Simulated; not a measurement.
Reactions of CH3F3HfS, SMILES `C[S][Hf]([F])([F])[F]`.

Computed with an electronic-structure code on PBE0-D4/def2-TZVP structures; ΔE is electronic, products minus reactants. CCSD(T)/CBS adds triple-zeta CCSD(T) − MP2 to the extrapolated MP2 energy (def2 sets, frozen cores). This one scheme is used for every species. DFT in def2-TZVPP. def2 core potentials past Kr. For Hf, Mo, Se, Sn outer-core shells are correlated without core-valence functions, which leaves a few kJ/mol of doubt a bond. Scalar relativity is left out up to krypton. Each species was taken in one conformer, which may not be the lowest. Close contacts that the SMILES don't draw, and that count in the energies: H···Hf 2.70 Å in `C[S][Hf]([F])([F])[F]`.

| reaction | LDA (SPW92) (kJ/mol) | HF/CBS(def2) (kJ/mol) | CCSD(T)/CBS(def2) (kJ/mol) |
| --- | --- | --- | --- |
| `C[S][Hf]([F])([F])[F]` + H–F → `[F][Hf]([F])([F])[F]` + CH₃SH | -85 | -116 | -85 |
| `C[S][Hf]([F])([F])[F]` + `CNC` → `C[N](C)[Hf]([F])([F])[F]` + CH₃SH | 17 | 17 | 15 |
| `C[S][Hf]([F])([F])[F]` + `[OH][SnH2][SH]` → `[CH3][SnH]([OH])[SH]` + `[F][Hf]([F])([F])[SH]` | -46 | -56 | -58 |
| `C[S][Hf]([F])([F])[F]` + NH₃ → `[NH2][Hf]([F])([F])[F]` + CH₃SH | 24 | 6 | 23 |
| `C[S][Hf]([F])([F])[F]` + HCl → `[F][Hf]([F])([F])[Cl]` + CH₃SH | -65 | -98 | -71 |
| `C[S][Hf]([F])([F])[F]` + `N=C=O` → `O=C=[N][Hf]([F])([F])[F]` + CH₃SH | -34 | -77 | -47 |
| `C[S][Hf]([F])([F])[F]` + `C[N]=[Mo](=[O])([OH])[F]` → `C[N]=[Mo](=[O])([F])[O]C` + `[F][Hf]([F])([F])[SH]` | 26 | 11 | 29 |
| `C[S][Hf]([F])([F])[F]` + H₂Se → `[F][Hf]([F])([F])[SeH]` + CH₃SH | -6 | -24 | -11 |

Largest T1 diagnostic: 0.022, for `C[N]=[Mo](=[O])([OH])[F]`.

Wall-clock times of runs on species here (2 to 13 atoms): PBE0-D4/def2-TZVPP single point (19 runs), 0.15 to 11 s each on 2 to 8 threads, plus one NVIDIA H100 GPU for 2 of the runs; PBE0-D4/def2-TZVP vibrational analysis (18 runs), 1.2 s to 4.4 min each on 2 to 8 threads, plus one NVIDIA H100 GPU for 2 of the runs. They ran on various AMD EPYC, Arm Neoverse and Intel Xeon processors (where recorded). Some hosts and some GPUs were shared with other jobs. The program was a development build.
